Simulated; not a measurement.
# Nudged elastic band run: CH4O2Si

Input file:

```yaml
crystal:
  periodic: [false, false, false]
  atoms:
    - { symbol: O, position_ang: [-1.414282, 1.231708, -0.536273] }
    - { symbol: Si, position_ang: [0.01445, 0.71542, 0.108405] }
    - { symbol: C, position_ang: [0.510518, -1.016009, 0.365721] }
    - { symbol: O, position_ang: [1.046761, -0.236528, -0.800196] }
    - { symbol: H, position_ang: [-1.896679, 0.62906, -1.116121] }
    - { symbol: H, position_ang: [0.560392, 1.861671, 0.851547] }
    - { symbol: H, position_ang: [-0.11681, -1.864633, 0.053924] }
    - { symbol: H, position_ang: [1.295649, -1.320689, 1.073003] }
basis:
  gaussian: { orbitals: def2-SVP }
hamiltonian:
  xc: b3lyp
neb:
  order_check: false
  images: 1
  f_tol: 0.05
  max_iterations: 60
  climbing: true
  final_atoms:
    - { symbol: O, position_ang: [-1.14085063, 1.2285733, -0.74338894] }
    - { symbol: Si, position_ang: [-0.1089922, 0.48844577, 0.32051] }
    - { symbol: C, position_ang: [-0.03617317, -1.20781379, 0.94363402] }
    - { symbol: O, position_ang: [1.12475884, -0.39790219, -0.52752459] }
    - { symbol: H, position_ang: [-1.65211314, 0.66280538, -1.3354951] }
    - { symbol: H, position_ang: [0.41975896, 1.60230652, 1.13274403] }
    - { symbol: H, position_ang: [-0.59551541, -1.92213754, 0.30757987] }
    - { symbol: H, position_ang: [1.98912576, -0.45427745, -0.09804929] }
  initial_path:
    images:
      - { positions_ang: [[-1.414282, 1.231708, -0.536273], [0.01445, 0.71542, 0.108405], [0.510518, -1.016009, 0.365721], [1.046761, -0.236528, -0.800196], [-1.896679, 0.62906, -1.116121], [0.560392, 1.861671, 0.851547], [-0.11681, -1.864633, 0.053924], [1.295649, -1.320689, 1.073003]] }
      - { positions_ang: [[-1.38730346, 1.16593028, -0.56230565], [-0.05267644, 0.69764129, 0.21894883], [0.35276539, -1.04750957, 0.64750718], [0.96786883, -0.35884337, -0.5143053], [-1.68090289, 0.72523541, -1.35801733], [0.47319214, 1.82372391, 0.93459047], [-0.24678126, -1.88970195, 0.3283296], [1.57383669, -1.11647601, 0.3052622]] }
      - { positions_ang: [[-1.14085063, 1.2285733, -0.74338894], [-0.1089922, 0.48844577, 0.32051], [-0.03617317, -1.20781379, 0.94363402], [1.12475884, -0.39790219, -0.52752459], [-1.65211314, 0.66280538, -1.3354951], [0.41975896, 1.60230652, 1.13274403], [-0.59551541, -1.92213754, 0.30757987], [1.98912576, -0.45427745, -0.09804929]] }
```

Command:

```bash
$ dft run input.yaml --threads 1 --pin off --max-ram 2048MiB --backend cpu --events-out ev --progress --plain --runs-dir out
```

Output, in part (warnings, iteration lines, the closing report on the highest movable image, with atoms numbered from 0):

```
NEB end point (image 0): max|allowed force component| = 8.788e-3 eV/Å (the criterion of neb.relax_end_points is 1.000e-2)
NEB end point (image 2): max|allowed force component| = 2.318e-2 eV/Å (the criterion of neb.relax_end_points is 1.000e-2)
NEB iter   1: max|band force component| = 6.866e0 eV/Å  barrier→ = 3.6656 eV  barrier← = 1.1874 eV  Δτ_max = 0.1221 Å  (77 SCF iters)
NEB iter   2: max|band force component| = 4.431e0 eV/Å  barrier→ = 2.9275 eV  barrier← = 0.4493 eV  Δτ_max = 0.1480 Å  (29 SCF iters)
NEB iter   3: max|band force component| = 1.095e0 eV/Å  barrier→ = 2.4782 eV  barrier← = 0.0000 eV  Δτ_max = 0.0397 Å  (30 SCF iters)
NEB iter   4: max|band force component| = 2.546e0 eV/Å  barrier→ = 2.4095 eV  barrier← = -0.0687 eV  CI = image 1  Δτ_max = 0.1955 Å  (26 SCF iters)
NEB iter   5: max|band force component| = 1.312e0 eV/Å  barrier→ = 3.0151 eV  barrier← = 0.5369 eV  CI = image 1  Δτ_max = 0.2000 Å  (32 SCF iters)
NEB iter   6: max|band force component| = 1.033e0 eV/Å  barrier→ = 2.9415 eV  barrier← = 0.4634 eV  CI = image 1  Δτ_max = 0.0801 Å  (32 SCF iters)
NEB iter   7: max|band force component| = 8.151e-1 eV/Å  barrier→ = 2.9154 eV  barrier← = 0.4372 eV  CI = image 1  Δτ_max = 0.0250 Å  (32 SCF iters)
NEB iter   8: max|band force component| = 2.605e-1 eV/Å  barrier→ = 2.8989 eV  barrier← = 0.4207 eV  CI = image 1  Δτ_max = 0.0192 Å  (28 SCF iters)
NEB iter   9: max|band force component| = 6.039e-2 eV/Å  barrier→ = 2.8958 eV  barrier← = 0.4176 eV  CI = image 1  Δτ_max = 0.0244 Å  (27 SCF iters)
NEB iter  10: max|band force component| = 2.108e-2 eV/Å  barrier→ = 2.8950 eV  barrier← = 0.4168 eV  CI = image 1  Δτ_max = 0.0000 Å  (56 SCF iters)
Total energy: -13065.31764493 eV, -480.1415674607 hartree
Atom 0 at    -1.281690     1.161238    -0.622072 Å, force     0.021012     0.017141     0.000135 eV/Å
Atom 1 at     0.010857     0.618044     0.250124 Å, force    -0.007230    -0.012169     0.014442 eV/Å
Atom 2 at     0.269418    -1.106247     0.820624 Å, force    -0.007086     0.015408     0.002112 eV/Å
Atom 3 at     1.156475    -0.234710    -0.694875 Å, force     0.001795     0.008662    -0.007646 eV/Å
Atom 4 at    -1.677146     0.564921    -1.269628 Å, force    -0.021236    -0.014853    -0.003804 eV/Å
Atom 5 at     0.471113     1.787050     1.018177 Å, force    -0.003051    -0.003742    -0.003405 eV/Å
Atom 6 at    -0.411942    -1.842665     0.352768 Å, force    -0.003789     0.000858    -0.005126 eV/Å
Atom 7 at     1.462914    -0.947630     0.144890 Å, force     0.019585    -0.011305     0.003292 eV/Å
Dipole moment:    -0.345290    -0.049508    -0.093467 e Å
```

The forces met the threshold. Neighbouring images differ by up to 2.9 eV, so the band resolves the path poorly. Another band between the same ends (7 images) ends at a top of the same energy, where a vibrational analysis finds 1 clearly imaginary mode. So few images can step over the top or miss a turn of the path. The orbitals stay closed-shell, which can raise the energy where a bond breaks towards radicals; this wasn't checked here.

Final band (atoms are numbered from 1 in the order of the input):

| image | path coordinate (Å) | energy (kJ/mol) | C3–O4 (Å) | C3–H8 (Å) | O4–H8 (Å) |
| --- | --- | --- | --- | --- | --- |
| 0 | 0.00 | 0.0 | 1.50 | 1.10 | 2.18 |
| 1 | 1.30 | 279.3 | 1.96 | 1.38 | 1.14 |
| 2 | 2.23 | 239.1 | 2.04 | 2.40 | 0.97 |

The run took 32 s on 1 thread of Arm Neoverse V1, on a shared host, peak memory 0.15 GiB.
